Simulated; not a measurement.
Results of a calculation; reference values are marked as such.
Q: These are the eigenvalues of the occupied orbitals of an atom or ion with whole-number occupations (eV). Level of theory: scalar-relativistic Kohn-Sham, PBEsol, spin-polarised, spherical densities, finite nucleus; Fermi nuclear charge, rms radius of each element as measured or else 0.836 A^(1/3) + 0.57 fm (a radial shooting solver on a logarithmic mesh with Libxc functionals).

orbital  eigenvalue
1s up     -174088.7
1s down   -174088.7
2s up     -34824.38
2s down   -34824.28
2p up     -26842.77
2p down   -26842.67
3s up     -9244.732
3s down   -9244.686
3p up     -7102.667
3p down   -7102.620
3d up     -5696.870
3d down   -5696.795
4s up     -2592.100
4s down   -2592.009
4p up     -1897.712
4p down   -1897.626
4d up     -1362.327
4d down   -1362.228
4f up     -849.8211
4f down   -849.7266
5s up     -655.8326
5s down   -655.6235
5p up     -427.2226
5p down   -427.0364
5d up     -236.0904
5d down   -235.8916
6s up     -122.8940
6s down   -121.9677
6p up      -65.0471
6p down    -63.3917
5f up      -60.9598
5f down    -60.5059
6d up      -20.7289
7s up      -20.5536
7s down    -18.1150
7p up      -10.2687

Which element is it, and in what charge state? The configuration may be excited. Open shells, if any, are filled with parallel spins first.

A: Z = 108, hassium, charge +1: Hs+ in [Rn] 5f14 6d3 7s2 7p2. The list shows which subshells hold electrons but not how many an open one holds; the 1s level, -6397.6 hartree, gives Z - s = 113.1 by -(Z - s)^2/2, which with screening and relativity narrows Z to a few neighbours, and the depths of the outer levels then fix element, charge and occupations together.

Time and hardware: the run behind this took 0.4 s (wall time) on one thread (processor not recorded).
